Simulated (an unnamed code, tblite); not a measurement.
Series ScX3: gap (eV) at several levels, gas phase, relaxed structures; the unnamed code, xTB through tblite. The structures are stationary points that may keep the symmetry of their start.

```
       species    state           geometry  GFN1-xTB  GFN2-xTB  PBE-D4/def2-SVP  r2SCAN-D4/def2-TZVP  PBE0-D4/def2-SVP  PBE0-D4/def2-TZVP
         ScBr3  singlet   PBE0-D4/def2-SVP      1.59      1.68             3.06                 3.62              5.18               5.29
         ScCl3  singlet  B3LYP-D4/def2-SVP      2.00      1.76             3.58                 4.24              5.86               5.99
ScMe3 (C3H9Sc)  singlet   PBE0-D4/def2-SVP      1.14      1.45             2.63                 3.23              4.95               4.93
```

Over the 3 species that have every level, the mean is 1.58 at GFN1-xTB, 1.63 at GFN2-xTB, 3.09 at PBE-D4/def2-SVP, 3.70 at r2SCAN-D4/def2-TZVP, 5.33 at PBE0-D4/def2-SVP, 5.40 at PBE0-D4/def2-TZVP. Orbital gaps grow with the share of exact exchange and aren't one observable across functionals.

The unnamed code was a development build.
